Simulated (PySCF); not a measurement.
Isomers of C4H12N2Si2.

All values: PBE0/pcSseg-1 (PySCF) at GFN2-xTB geometries, gas phase, one conformer each.

(1) Rank by the highest IAO charge on any atom, highest value first.
A. `[CH2:1]=[N:2][Si@@:3]1([CH2:4][SiH3:5])[CH2:6][CH2:7][NH:8]1` with C1–N2–Si3–C4 3°, N2–Si3–C4–Si5 -74°
B. `[CH2:1]=[CH:2][N:3]1[SiH2:4][CH2:5][NH:6][Si@H:7]1[CH3:8]` with C1–C2–N3–Si4 -1°, C2–N3–Si4–C5 -178°, N3–Si4–C5–N6 -14°, Si4–C5–N6–Si7 25°, C5–N6–Si7–C8 -142°
C. `[CH3:1][SiH2:2][NH:3][SiH2:4][CH2:5][CH2:6][C:7]#[N:8]` with C1–Si2–N3–Si4 12°, Si2–N3–Si4–C5 175°, N3–Si4–C5–C6 178°, Si4–C5–C6–C7 179°
D. `[CH3:1][C:2]([CH3:3])([SiH2:4][NH2:5])[SiH2:6][C:7]#[N:8]` with C1–C2–Si4–N5 -170°, C2–Si4–N5–H 175° and -46°, C1–C2–Si6–C7 180°
E. `[CH3:1][N:2]([SiH3:3])[CH2:4][SiH2:5][CH2:6][C:7]#[N:8]` with C1–N2–C4–Si5 64°, N2–C4–Si5–C6 160°, C4–Si5–C6–C7 179°
F. `[N:1]#[C:2][SiH2:3][SiH2:4][CH2:5][CH2:6][CH2:7][NH2:8]` with C2–Si3–Si4–C5 65°, Si3–Si4–C5–C6 -62°, Si4–C5–C6–C7 178°, C5–C6–C7–N8 173°, C6–C7–N8–H 179° and 59°

(2) Rank by the highest Hirshfeld charge on any atom, highest value first.
A. `CC1=NN([SiH3])C[C@@H]1[SiH3]`
B. `[CH2:1]=[CH:2][N:3]1[SiH2:4][CH2:5][NH:6][Si@H:7]1[CH3:8]` with C1–C2–N3–Si4 -1°, C2–N3–Si4–C5 -178°, N3–Si4–C5–N6 -14°, Si4–C5–N6–Si7 25°, C5–N6–Si7–C8 -142°
C. `[N:1]#[C:2][SiH2:3][SiH2:4][CH2:5][CH2:6][CH2:7][NH2:8]` with C2–Si3–Si4–C5 65°, Si3–Si4–C5–C6 -62°, Si4–C5–C6–C7 178°, C5–C6–C7–N8 173°, C6–C7–N8–H 179° and 59°
D. `[CH3:1][C@@:2]([SiH3:3])([CH2:4][C:5]#[N:6])[SiH2:7][NH2:8]` with C1–C2–C4–C5 -59°, C1–C2–Si7–N8 -62°, C2–Si7–N8–H -169° and 55°
E. `[CH2:1]=[N:2][Si@@:3]1([CH2:4][SiH3:5])[CH2:6][CH2:7][NH:8]1` with C1–N2–Si3–C4 3°, N2–Si3–C4–Si5 -74°
F. `[CH3:1][SiH2:2][NH:3][SiH2:4][CH2:5][CH2:6][C:7]#[N:8]` with C1–Si2–N3–Si4 12°, Si2–N3–Si4–C5 175°, N3–Si4–C5–C6 178°, Si4–C5–C6–C7 179°

(3) Rank by the lowest IAO charge on any atom, lowest value first.
A. `[CH2:1]=[N:2][Si@@:3]1([CH2:4][SiH3:5])[CH2:6][CH2:7][NH:8]1` with C1–N2–Si3–C4 3°, N2–Si3–C4–Si5 -74°
B. `[CH3:1][C@@:2]([SiH3:3])([CH2:4][C:5]#[N:6])[SiH2:7][NH2:8]` with C1–C2–C4–C5 -59°, C1–C2–Si7–N8 -62°, C2–Si7–N8–H -169° and 55°
C. `[N:1]#[C:2][SiH2:3][CH2:4][NH:5][CH2:6][CH2:7][SiH3:8]` with C2–Si3–C4–N5 73°, Si3–C4–N5–C6 -63°, C4–N5–C6–C7 -179°, N5–C6–C7–Si8 176°
D. `[N:1]#[C:2][SiH2:3][SiH2:4][CH2:5][CH2:6][CH2:7][NH2:8]` with C2–Si3–Si4–C5 65°, Si3–Si4–C5–C6 -62°, Si4–C5–C6–C7 178°, C5–C6–C7–N8 173°, C6–C7–N8–H 179° and 59°
E. `[CH2:1]=[CH:2][N:3]1[SiH2:4][CH2:5][NH:6][Si@H:7]1[CH3:8]` with C1–C2–N3–Si4 -1°, C2–N3–Si4–C5 -178°, N3–Si4–C5–N6 -14°, Si4–C5–N6–Si7 25°, C5–N6–Si7–C8 -142°
F. `CC1=NN([SiH3])C[C@@H]1[SiH3]`

## Answers

(1) A (+1.236 e), B (+1.152 e), C (+0.913 e), D (+0.882 e), E (+0.774 e), F (+0.474 e).

(2) E (+0.434 e), B (+0.424 e), F (+0.383 e), D (+0.363 e), A (+0.346 e), C (+0.289 e).

(3) A (-0.860 e), B (-0.839 e), E (-0.745 e), D (-0.578 e), C (-0.535 e), F (-0.432 e).

All values together:

| SMILES | μ (D) | HOMO (eV) | LUMO (eV) | lowest IAO charge (e) | highest IAO charge (e) | lowest Hirshfeld charge (e) | highest Hirshfeld charge (e) |
| --- | --- | --- | --- | --- | --- | --- | --- |
| CN([SiH3])C[SiH2]CC#N | 4.48 | -6.50 | 0.07 | -0.576 (C) | +0.774 (Si) | -0.243 (N) | +0.360 (Si) |
| N#C[SiH2][SiH2]CCCN | 4.11 | -6.77 | -0.68 | -0.578 (N) | +0.474 (Si) | -0.240 (N) | +0.289 (Si) |
| CC(C)([SiH2]N)[SiH2]C#N | 3.04 | -7.40 | -0.50 | -0.843 (N) | +0.882 (Si) | -0.313 (N) | +0.374 (Si) |
| C=N[Si@@]1(C[SiH3])CCN1 | 1.11 | -6.47 | -0.96 | -0.860 (C) | +1.236 (Si) | -0.258 (N) | +0.434 (Si) |
| C[C@@]([SiH3])(CC#N)[SiH2]N | 4.75 | -7.77 | 0.09 | -0.839 (N) | +0.881 (Si) | -0.310 (N) | +0.363 (Si) |
| N#C[SiH2]CNCC[SiH3] | 3.88 | -6.57 | -0.45 | -0.535 (C) | +0.709 (Si) | -0.200 (N) | +0.376 (Si) |
| C=CN1[SiH2]CN[Si@H]1C | 1.98 | -6.03 | 0.77 | -0.745 (C) | +1.152 (Si) | -0.248 (N) | +0.424 (Si) |
| C[SiH2]N[SiH2]CCC#N | 3.94 | -7.47 | 0.28 | -0.946 (N) | +0.913 (Si) | -0.334 (N) | +0.383 (Si) |
| C[Si](C)(CC#N)[SiH2]N | 3.26 | -7.28 | -0.40 | -0.839 (N) | +0.783 (Si) | -0.321 (N) | +0.337 (Si) |
| CC1=NN([SiH3])C[C@@H]1[SiH3] | 1.90 | -5.68 | 0.38 | -0.432 (C) | +0.758 (Si) | -0.125 (N) | +0.346 (Si) |

Conformers: `[CH3:1][N:2]([SiH3:3])[CH2:4][SiH2:5][CH2:6][C:7]#[N:8]` with C1–N2–C4–Si5 64°, N2–C4–Si5–C6 160°, C4–Si5–C6–C7 179°; `[N:1]#[C:2][SiH2:3][SiH2:4][CH2:5][CH2:6][CH2:7][NH2:8]` with C2–Si3–Si4–C5 65°, Si3–Si4–C5–C6 -62°, Si4–C5–C6–C7 178°, C5–C6–C7–N8 173°, C6–C7–N8–H 179° and 59°; `[CH3:1][C:2]([CH3:3])([SiH2:4][NH2:5])[SiH2:6][C:7]#[N:8]` with C1–C2–Si4–N5 -170°, C2–Si4–N5–H 175° and -46°, C1–C2–Si6–C7 180°; `[CH2:1]=[N:2][Si@@:3]1([CH2:4][SiH3:5])[CH2:6][CH2:7][NH:8]1` with C1–N2–Si3–C4 3°, N2–Si3–C4–Si5 -74°; `[CH3:1][C@@:2]([SiH3:3])([CH2:4][C:5]#[N:6])[SiH2:7][NH2:8]` with C1–C2–C4–C5 -59°, C1–C2–Si7–N8 -62°, C2–Si7–N8–H -169° and 55°; `[N:1]#[C:2][SiH2:3][CH2:4][NH:5][CH2:6][CH2:7][SiH3:8]` with C2–Si3–C4–N5 73°, Si3–C4–N5–C6 -63°, C4–N5–C6–C7 -179°, N5–C6–C7–Si8 176°; `[CH2:1]=[CH:2][N:3]1[SiH2:4][CH2:5][NH:6][Si@H:7]1[CH3:8]` with C1–C2–N3–Si4 -1°, C2–N3–Si4–C5 -178°, N3–Si4–C5–N6 -14°, Si4–C5–N6–Si7 25°, C5–N6–Si7–C8 -142°; `[CH3:1][SiH2:2][NH:3][SiH2:4][CH2:5][CH2:6][C:7]#[N:8]` with C1–Si2–N3–Si4 12°, Si2–N3–Si4–C5 175°, N3–Si4–C5–C6 178°, Si4–C5–C6–C7 179°; `[CH3:1][Si:2]([CH3:3])([CH2:4][C:5]#[N:6])[SiH2:7][NH2:8]` with C1–Si2–C4–C5 69°, C1–Si2–Si7–N8 -117°, Si2–Si7–N8–H -175° and 47°.

Cost: 10 timed runs behind this (PBE0/pcSseg-1 NMR shielding; inputs of 20 atoms) needed 31 s to 2.4 min of wall time each (median 76 s), on one thread of various Arm Neoverse and Intel Xeon processors. The hosts were shared, so the times are rough.
